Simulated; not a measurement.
Consider the ligand exchange at the Si–Se bond: `C[Se][SiH2]S` + `BNC` → `BN(C)[SiH2]S` + `C[SeH]`.

Gas-phase electronic energies from the program, PBE0-D4/def2-TZVP geometries. CCSD(T)/CBS is the MP2 limit (def2-TZVPP, def2-QZVPP) plus CCSD(T) − MP2 in def2-TZVPP, frozen cores. DFT in def2-TZVPP. For Se outer-core shells are correlated without core-valence functions, which leaves a few kJ/mol of doubt a bond. Scalar relativity is left out up to krypton. Each species was taken in one conformer, which may not be the lowest.

| species | ωB97X-V energy (Eh) |
| --- | --- |
| `C[Se][SiH2]S` | -3130.70912 |
| `BNC` | -121.35209 |
| `BN(C)[SiH2]S` | -810.20681 |
| `C[SeH]` | -2441.84231 |

(1) Work out ΔE.

Largest T1 diagnostic among the species: 0.012.

## Answers

(1) ΔE = (-810.20681) + (-2441.84231) − (-3130.70912) − (-121.35209) = 0.01209 Eh = +7.6 kcal/mol. CCSD(T)/CBS gives +8.1 kcal/mol.

Wall-clock times of runs on species here: CCSD(T)/def2-TZVPP single point (4 runs), 10 s to 4.6 min each. They ran on 2 to 4 threads of Arm Neoverse V1 or Arm Neoverse V2 (where recorded). Some shared hosts; development build.
